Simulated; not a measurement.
Q: These are the eigenvalues of the occupied orbitals of an atom or ion with whole-number occupations (Ry). Calculated with a radial shooting solver on a logarithmic mesh with Libxc functionals: scalar-relativistic Kohn-Sham, LDA (Slater exchange, VWN5 correlation), spin-polarised, spherical densities, finite nucleus; Fermi nuclear charge, rms radius of each element as measured or else 0.836 A^(1/3) + 0.57 fm.

| orbital | eigenvalue |
|---|---|
| 1s up | -7249.417 |
| 1s down | -7249.416 |
| 2s up | -1329.709 |
| 2s down | -1329.685 |
| 2p up | -1130.276 |
| 2p down | -1130.256 |
| 3s up | -334.6457 |
| 3s down | -334.6327 |
| 3p up | -278.2250 |
| 3p down | -278.2113 |
| 3d up | -223.9470 |
| 3d down | -223.9282 |
| 4s up | -88.27104 |
| 4s down | -88.24686 |
| 4p up | -69.77202 |
| 4p down | -69.74768 |
| 4d up | -49.40404 |
| 4d down | -49.37578 |
| 4f up | -27.18634 |
| 4f down | -27.15421 |
| 5s up | -25.79443 |
| 5s down | -25.67995 |
| 5p up | -20.24502 |
| 5p down | -20.11678 |
| 5d up | -13.94989 |
| 5d down | -13.81713 |

Which element is it, and in what charge state? The configuration may be excited. Open shells, if any, are filled with parallel spins first.

A: Z = 86, radon, charge +10: Rn10+ in [Xe] 4f14 5d8. The list shows which subshells hold electrons but not how many an open one holds; the 1s level, -3624.7 hartree, gives Z - s = 85.1 by -(Z - s)^2/2, which with screening and relativity narrows Z to a few neighbours, and the depths of the outer levels then fix element, charge and occupations together.

Timing: the calculation behind this took 0.27 s (wall time) on one thread (processor not recorded).
